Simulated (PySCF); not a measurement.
# Radial density of Cm²⁺ (curium, charge +2)

UHF, [Rn] 5f8, high-spin 7F determinant. Calculation: PySCF 2.14, in cc-pwCVTZ-X2C (13s12p10d8f4g1h, 202 functions); the spin-free X2C one-electron Hamiltonian (Gaussian nucleus).

| r (bohr) | 4πr²ρ (e/bohr) | 4πr²(ρα − ρβ) |
| --- | --- | --- |
| 0.0110 | 134.9 | 0.0002 |
| 0.0185 | 125.3 | 0.0001 |
| 0.0311 | 178.7 | -0.0033 |
| 0.0523 | 171.2 | -0.0126 |
| 0.0879 | 165.9 | 0.1073 |
| 0.148 | 150.5 | 0.8984 |
| 0.249 | 132.4 | 1.3089 |
| 0.419 | 68.71 | -0.0404 |
| 0.704 | 42.05 | 4.2044 |
| 1.18 | 17.52 | 5.0453 |
| 1.99 | 5.370 | 1.0218 |
| 3.35 | 0.2944 | 0.0345 |
| 5.63 | 0.001818 | 0.0003 |

Densities and radii are taken from the X2C orbitals without a picture-change correction, which distorts them close to the nucleus.

Spin-orbit coupling, absent here, splits the open shell strongly.

(1) Where is the radial spin density 4πr²(ρα − ρβ) most negative, and why is it negative at all?

## Answers

(1) Around r = 0.419 bohr, down to -0.0404 e/bohr: exchange with the open shell polarises the paired shells in an unrestricted calculation.

Cost: the PySCF run behind this took 24 s on one thread of Intel Xeon 6975P-C. The host was shared with other jobs. Work shared with other runs, such as the integrals, isn't counted.
